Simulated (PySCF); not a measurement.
Species: C5H7F3O.
Geometry (PBE0-D3(BJ)/def2-SVP, Å), atoms numbered from 1 in this order:
```
atom  x, y, z in Å
F1    -1.034   -2.210   -1.123
C2    -0.044   -1.287   -1.074
F3     1.116   -1.917   -1.371
C4     0.035   -0.710    0.324
C5    -1.242    0.045    0.709
O6    -0.953    1.432    0.572
C7     0.308    1.619    0.073
F8     0.263    1.724   -1.309
C9     1.099    0.381    0.447
H10   -0.236   -0.526   -1.847
H11    0.228   -1.561    0.995
H12   -1.530   -0.147    1.755
H13   -2.097   -0.226    0.069
H14    0.705    2.576    0.445
H15    1.438    0.469    1.490
H16    1.976    0.221   -0.193
```

Computed, not measured: TDDFT B3LYP/def2-SVPD, vertical, gas phase, core orbitals frozen in the response in PySCF.

Lowest singlets, with some entries withheld (?).

```csv
state,ν̃ (cm⁻¹),f,"main configurations (H = HOMO, L = LUMO)"
S1,61200,0.0043,H→L (98%)
S2,67350,0.0082,H→L+1 (87%)
S3,68020,0.017,H→L+2 (90%)
S4,68520,0.010,H-1→L (95%)
S5,70410,0.0011,H→L+3 (82%)
S6,?,0.0034,"H-2→L (80%), H→L+4 (10%)"
S7,?,0.010,H→L+4 (74%)
S8,?,0.017,H-1→L+1 (91%)
S9,?,0.014,"H-1→L+2 (60%), H-3→L (26%)"
S10,?,0.027,"H→L+5 (76%), H-3→L (10%)"
```

**Question.** What stands in place of each question mark?

**Answer.** 
- S6: ν̃ = 72030 cm⁻¹
- S7: ν̃ = 72220 cm⁻¹
- S8: ν̃ = 74060 cm⁻¹
- S9: ν̃ = 74790 cm⁻¹
- S10: ν̃ = 74990 cm⁻¹

**Question.** How far apart are S3 and S7, in eV and cm⁻¹?

**Answer.** 8.954 − 8.433 = 0.521 eV, or about 4200 cm⁻¹.

**Question.** What is the mean static polarisability from the same response equations?

**Answer.** 63.3 au (9.38 Å³), with principal values 58.5, 63.5 and 67.9 au.

**Question.** What is the vertical ionisation energy by ΔSCF at this level?

**Answer.** 10.73 eV; −ε(HOMO) is 8.40 eV.

One conformer stands for the species.

Without π bonds the low states are Rydberg-like; a valence basis with one diffuse set may place them up to an eV too high.

The TDDFT B3LYP/def2-SVPD run behind this (16 atoms in its input) took 4 min (wall time) on one thread of Arm Neoverse V1, with a peak memory of 1.1 GiB. The host was shared, so the time is rough.
